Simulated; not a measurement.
Q: Charge is removed step by step from the 7s down level of the bohrium ion Bh+, starting from [Rn] 5f14 6d4 7s(up 1, down 1). All-electron calculation, scalar-relativistic Kohn-Sham, LDA (Slater exchange, Perdew-Wang correlation), spin-polarised, spherical densities, point nucleus; open shells are filled with parallel spins first (spin-orbit coupling, left out, can overturn this in heavy ions). Program: a radial shooting solver on a logarithmic mesh with Libxc functionals. At the starting occupation the eigenvalue is -14.291 eV. Estimate the energy to remove one whole electron from this level, the eigenvalue at the end, and how far E(n) bends from a straight line.

A: Delta-SCF 17.874 eV; final eigenvalue -21.434 eV; the deviation from the straight line is -0.900 eV at 0.5 electron removed, the largest on the grid computed. Slater's transition state (half an electron removed) gives 17.885 eV. Integrating minus the eigenvalue over the occupation (Janak's theorem) gives 17.882 eV. In this scalar-relativistic scheme the density is built from large components alone, so the theorem holds only approximately. The mean slope of the eigenvalue, de/dn, is 7.14 eV per electron. Ionisation energy of Bh+ in the NIST Atomic Spectra Database: 17.5 eV (semi-empirical).

Run times: 5 timed runs behind this needed 0.41 to 0.43 s of wall time each (median 0.42 s), on one thread (processor not recorded).
